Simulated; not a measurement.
The numbers below are computed, except where a source is named.
All-electron atom: U2+ in [Rn] 5f4.

Level of theory: Dirac Kohn-Sham, PBE, spin-unpolarised, spherical densities, finite nucleus; open shells are shared between the two j in proportion to 2j + 1; Fermi nuclear charge, rms radius 5.8571 fm (a radial shooting solver on a logarithmic mesh with Libxc functionals).

Energy parts (hartree):
part                       energy
total                 -28064.2084
kinetic                34314.6794
electron-nucleus      -72342.6271
Hartree                10442.0427
exchange-correlation    -478.3034

Orbitals (lengths in bohr, moments of r in powers of bohr; r(max) is where P^2 peaks; r(90%) holds 90 % of the orbital's charge):
orbital,occ.,eigenvalue (hartree),r(90%),r(max),<r>
1s1/2,2,-4250.232,0.0253,0.008131,0.01366
2s1/2,2,-794.1136,0.0895,0.04858,0.05655
2p1/2,2,-766.5848,0.0775,0.03464,0.04577
2p3/2,4,-625.9549,0.0910,0.04357,0.05599
3s1/2,2,-200.6925,0.217,0.1371,0.1472
3p1/2,2,-187.9870,0.209,0.1268,0.1382
3p3/2,4,-155.5872,0.235,0.1446,0.1566
3d3/2,4,-135.1543,0.210,0.1112,0.1351
3d5/2,6,-128.5779,0.217,0.1159,0.1405
4s1/2,2,-51.36383,0.459,0.3051,0.3201
4p1/2,2,-45.60226,0.462,0.3009,0.3183
4p3/2,4,-37.15698,0.513,0.3354,0.3548
4d3/2,4,-27.89720,0.521,0.3232,0.3516
4d5/2,6,-26.34327,0.536,0.3331,0.3626
4f5/2,6,-14.17648,0.546,0.2835,0.3521
4f7/2,8,-13.77176,0.554,0.2878,0.3575
5s1/2,2,-11.64699,0.944,0.6347,0.6684
5p1/2,2,-9.40722,0.990,0.6530,0.6954
5p3/2,4,-7.41485,1.10,0.7249,0.7748
5d3/2,4,-4.12378,1.27,0.7846,0.8705
5d5/2,6,-3.82950,1.31,0.8083,0.8991
5f5/2,1.71429,-0.50327,2.52,1.068,1.521
5f7/2,2.28571,-0.47488,2.62,1.091,1.574
6s1/2,2,-2.12214,2.12,1.361,1.489
6p1/2,2,-1.48688,2.41,1.490,1.670
6p3/2,4,-1.17341,2.75,1.689,1.908
6d3/2,0,-0.49133,4.22,2.309,2.807
6d5/2,0,-0.46918,4.38,2.406,2.920
7s1/2,0,-0.51944,5.13,3.288,3.615

The highest occupied level is 5f7/2 at -12.922 eV. The configuration is held as typed, so some empty levels lie below it. Summed over all electrons, <r^2> = 58.51 bohr^2, which gives a Langevin (diamagnetic) susceptibility term of -46.3 x 10^-6 cm^3/mol. The electron density at the nucleus is 6.135e+06 e/bohr^3. For comparison, the ionisation energy in NIST's Atomic Spectra Database is 19.8 eV (measured). In exact Kohn-Sham theory the highest level is minus the ionisation energy, but local and semilocal functionals leave it too shallow, through self-interaction and a potential that decays too fast; potentials with the right tail come closer.

Beside tabulated values, note that spin-unpolarised runs miss the spin-polarisation part of the exchange energy of open shells.

Run time: the calculation behind this took 0.26 s of wall time on one thread (processor not recorded).
